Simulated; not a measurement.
All-electron atom: Zn16+ in [Ne] 3s2 3p2. All-electron calculation, Dirac Kohn-Sham, OLYP, spin-unpolarised, spherical densities, finite nucleus; open shells are shared between the two j in proportion to 2j + 1; Fermi nuclear charge, rms radius 3.9283 fm. Program: a radial shooting solver on a logarithmic mesh with Libxc functionals.

Normalised radial functions P(r) = r R(r) (large component), r in bohr:

r	3p3/2
0.002346	0.0021
0.003283	0.0041
0.004557	0.0077
0.006377	0.0146
0.008923	0.0274
0.01249	0.0507
0.01733	0.0905
0.02426	0.1590
0.03394	0.2682
0.0475	0.4264
0.06593	0.6179
0.09226	0.7980
0.1291	0.8386
0.1807	0.5691
0.2508	-0.0776
0.3509	-0.9327
0.4911	-1.4594
0.6872	-1.2338
0.954	-0.5822
1.335	-0.1328
1.868	-0.0111

3p3/2: eigenvalue -552.69 eV, 1 radial node at r = 0.243 bohr, <r> = 0.570 bohr, 90 % of the charge inside 0.844 bohr.

The run behind this took 0.07 s of wall time on one thread (processor not recorded).
